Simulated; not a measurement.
Values are calculated unless marked as measured or tabulated.
Task: The mean radii <r> (bohr) of the occupied orbitals of an atom or ion are listed with their occupations. Code: a radial shooting solver on a logarithmic mesh with Libxc functionals. Model: non-relativistic Kohn-Sham, LB94 model potential, spin-polarised, spherical densities, point nucleus.

| orbital | occ. | <r> |
|---|---|---|
| 1s | 2 | 0.01753 |
| 2s | 2 | 0.07103 |

Name the element and its charge. Open shells, if any, are filled with parallel spins first.

Result: Z = 86, radon, charge +82: Rn82+ in [He] 2s2. The 1s radius gives Z: for a bare nucleus <r> = 1.5/Z, 0.01744 bohr for Z = 86, and screening makes it slightly larger (0.01753 here). The occupations add up to 4, and the charge is Z minus that.

Run time: the calculation behind this needed 0.07 s on one thread (processor not recorded).
